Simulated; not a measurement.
CH8FNSi, closed shell: a nudged elastic band.

Input (in.yaml):

```yaml
crystal:
  periodic: [false, false, false]
  atoms:
    - {symbol: Si, position_ang: [-0.896706, 0.052878, -0.377304]}
    - {symbol: N, position_ang: [-0.138527, -1.345524, 0.379082]}
    - {symbol: H, position_ang: [-1.650073, -0.324148, -1.608042]}
    - {symbol: H, position_ang: [-1.865841, 0.559166, 0.626666]}
    - {symbol: C, position_ang: [0.429586, 1.287816, -0.778739]}
    - {symbol: H, position_ang: [0.863751, -0.711474, 1.551708]}
    - {symbol: F, position_ang: [1.445209, -0.275837, 2.179849]}
    - {symbol: H, position_ang: [-0.776514, -1.987121, 0.833033]}
    - {symbol: H, position_ang: [0.475239, -1.885250, -0.219156]}
    - {symbol: H, position_ang: [0.983834, 1.549898, 0.125146]}
    - {symbol: H, position_ang: [1.135317, 0.883477, -1.509157]}
    - {symbol: H, position_ang: [-0.005275, 2.195919, -1.202985]}
basis:
  gaussian: {orbitals: def2-SVP}
hamiltonian: {xc: pbe0, dispersion: d4}
neb:
  images: 5
  climbing: true
  max_iterations: 40
  initial_path: idpp
  final_atoms:
    - {symbol: Si, position_ang: [-0.916587, 0.953445, 0.469196]}
    - {symbol: N, position_ang: [0.537252, -2.060267, -0.017577]}
    - {symbol: H, position_ang: [-1.903543, -0.005623, -0.084925]}
    - {symbol: H, position_ang: [-1.633069, 2.171537, 0.933765]}
    - {symbol: C, position_ang: [0.421022, 1.371467, -0.737255]}
    - {symbol: H, position_ang: [0.529700, -1.804562, 0.963062]}
    - {symbol: F, position_ang: [-0.285806, 0.285688, 1.793598]}
    - {symbol: H, position_ang: [-0.217168, -2.720589, -0.159734]}
    - {symbol: H, position_ang: [1.403272, -2.554227, -0.194599]}
    - {symbol: H, position_ang: [1.158043, 2.045573, -0.294844]}
    - {symbol: H, position_ang: [0.914766, 0.451855, -1.056675]}
    - {symbol: H, position_ang: [-0.007883, 1.865500, -1.613912]}
```

Run by:

```bash
dft run in.yaml --threads 4 --pin off --events-out ev --progress --plain --max-ram 9574MiB
```

The run's output:

```
Functional definition: PBE0
  name "PBE0"
  cite "Adamo & Barone, J. Chem. Phys. 110, 6158 (1999) doi:10.1063/1.478522"
  cite "Perdew, Burke & Ernzerhof, Phys. Rev. Lett. 77, 3865 (1996) doi:10.1103/PhysRevLett.77.3865"
  parent pbe
  parameter a = 0.25
  parameter kappa = 0.804
  parameter beta = 0.06672455060314922
  exchange = (1 - a)*pbe_x(kappa = kappa, mu = beta*pi^2/3) + a*exact_x
  correlation = pbe_c(beta = beta)
1071 factors; integrals over basis functions are off by at most 3.6e-4 eV
mean field evaluation 1: about -13229.6241 eV, gradient 6.3e1 eV
mean field evaluation 2: about -13226.0317 eV, gradient 7.3e1 eV
mean field evaluation 4: about -13237.4835 eV, gradient 2.9e0 eV
mean field evaluation 8: about -13237.5082 eV, gradient 5.5e-2 eV
mean field -13237.50818024 eV, -486.4694529186 hartree, gradient 3.0e-5 eV, S^2 0.000000; 0 other end points of the search recorded, 0 dependent functions left out
the calculation of the forces begins
reference -13237.50820579 eV, -486.4694538573 hartree; 22, 22 occupied and 78, 78 virtual orbitals, 1071 factors
1071 factors; integrals over basis functions are off by at most 1.0e-3 eV
mean field evaluation 16: about -13229.5524 eV, gradient 6.4e1 eV
mean field -13237.99842634 eV, -486.4874691305 hartree, gradient 3.4e-5 eV, S^2 0.000000; 0 other end points of the search recorded, 0 dependent functions left out
the calculation of the forces begins
reference -13237.99845571 eV, -486.4874702096 hartree; 22, 22 occupied and 78, 78 virtual orbitals, 1071 factors
WARN: NEB end point (image 0): max|allowed force component| = 2.704e-1 eV/Å (the criterion of neb.relax_end_points is 1.000e-2). That is over neb.f_tol: it is no minimum, so the barrier can be far off. Relax it first
WARN: NEB end point (image 6): max|allowed force component| = 6.070e-1 eV/Å (the criterion of neb.relax_end_points is 1.000e-2). That is over neb.f_tol: it is no minimum, so the barrier can be far off. Relax it first
1071 factors; integrals over basis functions are off by at most 4.9e-4 eV
mean field evaluation 32: about -13223.2985 eV, gradient 7.8e1 eV
mean field -13236.19936947 eV, -486.4213550097 hartree, gradient 4.9e-5 eV, S^2 0.000000; 0 other end points of the search recorded, 0 dependent functions left out
the calculation of the forces begins
reference -13236.19939566 eV, -486.4213559722 hartree; 22, 22 occupied and 78, 78 virtual orbitals, 1071 factors
1071 factors; integrals over basis functions are off by at most 5.7e-4 eV
mean field -13234.34690255 eV, -486.3532781063 hartree, gradient 4.6e-5 eV, S^2 0.000000; 0 other end points of the search recorded, 0 dependent functions left out
the calculation of the forces begins
reference -13234.34692912 eV, -486.3532790827 hartree; 22, 22 occupied and 78, 78 virtual orbitals, 1071 factors
1072 factors; integrals over basis functions are off by at most 7.2e-4 eV
mean field evaluation 64: about -13229.6659 eV, gradient 4.4e1 eV
mean field -13233.76030371 eV, -486.3317209964 hartree, gradient 3.1e-5 eV, S^2 0.000000; 0 other end points of the search recorded, 0 dependent functions left out
the calculation of the forces begins
reference -13233.76033069 eV, -486.3317219881 hartree; 22, 22 occupied and 78, 78 virtual orbitals, 1072 factors
1073 factors; integrals over basis functions are off by at most 4.9e-4 eV
mean field evaluation 96: about -13234.9224 eV, gradient 3.7e-5 eV
mean field -13234.92238363 eV, -486.3744266459 hartree, gradient 3.7e-5 eV, S^2 0.000000; 0 other end points of the search recorded, 0 dependent functions left out
the calculation of the forces begins
reference -13234.92241141 eV, -486.3744276669 hartree; 22, 22 occupied and 78, 78 virtual orbitals, 1073 factors
1073 factors; integrals over basis functions are off by at most 7.1e-4 eV
mean field -13236.89544899 eV, -486.4469354603 hartree, gradient 5.1e-5 eV, S^2 0.000000; 0 other end points of the search recorded, 0 dependent functions left out
the calculation of the forces begins
reference -13236.89547756 eV, -486.4469365102 hartree; 22, 22 occupied and 78, 78 virtual orbitals, 1073 factors
NEB iter   1: max|band force component| = 4.965e0 eV/Å  barrier→ = 3.7368 eV  barrier← = 4.2143 eV  Δτ_max = 0.2000 Å  (176 SCF iters)
NEB iter   2: max|band force component| = 2.578e0 eV/Å  barrier→ = 2.0615 eV  barrier← = 2.5389 eV  Δτ_max = 0.2000 Å  (142 SCF iters)
NEB iter   3: max|band force component| = 6.940e0 eV/Å  barrier→ = 1.5027 eV  barrier← = 1.9802 eV  Δτ_max = 0.1000 Å  (140 SCF iters)
NEB iter   4: max|band force component| = 1.523e0 eV/Å  barrier→ = 0.6397 eV  barrier← = 1.1172 eV  Δτ_max = 0.2000 Å  (135 SCF iters)
NEB iter   5: max|band force component| = 3.559e0 eV/Å  barrier→ = 0.7845 eV  barrier← = 1.2620 eV  Δτ_max = 0.0996 Å  (135 SCF iters)
NEB iter   6: max|band force component| = 5.357e-1 eV/Å  barrier→ = 0.5009 eV  barrier← = 0.9783 eV  Δτ_max = 0.1627 Å  (133 SCF iters)
NEB iter   7: max|band force component| = 5.087e-1 eV/Å  barrier→ = 0.4552 eV  barrier← = 0.9326 eV  CI = image 2  Δτ_max = 0.1981 Å  (131 SCF iters)
NEB iter   8: max|band force component| = 3.626e-1 eV/Å  barrier→ = 0.6480 eV  barrier← = 1.1255 eV  CI = image 2  Δτ_max = 0.1017 Å  (135 SCF iters)
NEB iter   9: max|band force component| = 3.855e-1 eV/Å  barrier→ = 0.6533 eV  barrier← = 1.1308 eV  CI = image 2  Δτ_max = 0.0518 Å  (131 SCF iters)
NEB iter  10: max|band force component| = 1.840e-1 eV/Å  barrier→ = 0.6368 eV  barrier← = 1.1143 eV  CI = image 2  Δτ_max = 0.1031 Å  (135 SCF iters)
NEB iter  11: max|band force component| = 2.062e-1 eV/Å  barrier→ = 0.6267 eV  barrier← = 1.1042 eV  CI = image 2  Δτ_max = 0.0520 Å  (133 SCF iters)
NEB iter  12: max|band force component| = 1.415e-1 eV/Å  barrier→ = 0.6213 eV  barrier← = 1.0987 eV  CI = image 2  Δτ_max = 0.0519 Å  (131 SCF iters)
NEB iter  13: max|band force component| = 1.123e-1 eV/Å  barrier→ = 0.6186 eV  barrier← = 1.0960 eV  CI = image 2  Δτ_max = 0.0404 Å  (134 SCF iters)
NEB iter  14: max|band force component| = 4.244e-2 eV/Å  barrier→ = 0.6170 eV  barrier← = 1.0944 eV  CI = image 2  Δτ_max = 0.0517 Å  (132 SCF iters)
NEB iter  15: max|band force component| = 5.271e-2 eV/Å  barrier→ = 0.6158 eV  barrier← = 1.0933 eV  CI = image 2  Δτ_max = 0.0519 Å  (27 SCF iters)
NEB iter  16: max|band force component| = 8.688e-2 eV/Å  barrier→ = 0.6151 eV  barrier← = 1.0925 eV  CI = image 2  Δτ_max = 0.0259 Å  (126 SCF iters)
NEB iter  17: max|band force component| = 4.607e-2 eV/Å  barrier→ = 0.6147 eV  barrier← = 1.0921 eV  CI = image 2  CI's point: of a kind that is not told: the force calls were inconclusive, a negative curvature could not be distinguished from the path's own, the only one lies far off the path, or fixed occupations may fill a level only in part  Δτ_max = 0.0000 Å  (983 SCF iters)
Total energy: -13237.05799826 eV, -486.4529090360 hartree
Atom 0 at    -0.675145     0.168259     0.080330 Å, force    -0.001468     0.003972    -0.007191 eV/Å
Atom 1 at    -0.016849    -1.599289     0.186509 Å, force     0.013755     0.013571     0.019187 eV/Å
Atom 2 at    -1.602037    -0.061429    -1.104893 Å, force    -0.003085     0.000274    -0.001931 eV/Å
Atom 3 at    -1.644115     0.472700     1.165918 Å, force    -0.002062     0.001025     0.002099 eV/Å
Atom 4 at     0.530495     1.425647    -0.599279 Å, force    -0.023455    -0.011794    -0.015106 eV/Å
Atom 5 at     0.591032    -1.149546     1.084014 Å, force    -0.010569    -0.014128    -0.016637 eV/Å
Atom 6 at     0.690828    -0.044835     1.663409 Å, force     0.011171     0.009038     0.014284 eV/Å
Atom 7 at    -0.719854    -2.298354     0.422204 Å, force     0.003907    -0.004787    -0.002143 eV/Å
Atom 8 at     0.504802    -1.918948    -0.628200 Å, force    -0.007019     0.000876    -0.006785 eV/Å
Atom 9 at     1.103189     1.903701     0.204765 Å, force     0.001162    -0.001319     0.004292 eV/Å
Atom 10 at     1.240462     0.921845    -1.276494 Å, force     0.006813     0.002242     0.008216 eV/Å
Atom 11 at    -0.002808     2.180047    -1.198181 Å, force     0.010851     0.001031     0.001715 eV/Å
Dipole moment:     0.001215    -0.608390    -0.421575 e Å

[the SCF lines of later steps are left out]
```

The lines “mean field evaluation” count trial sets of orbitals through the whole run, from several starts and some on an approximate energy, so they need not fall steadily or lie above the final value.

The run took about 2.3 min on 4 CPU threads of an Arm Neoverse V1 (shared host).
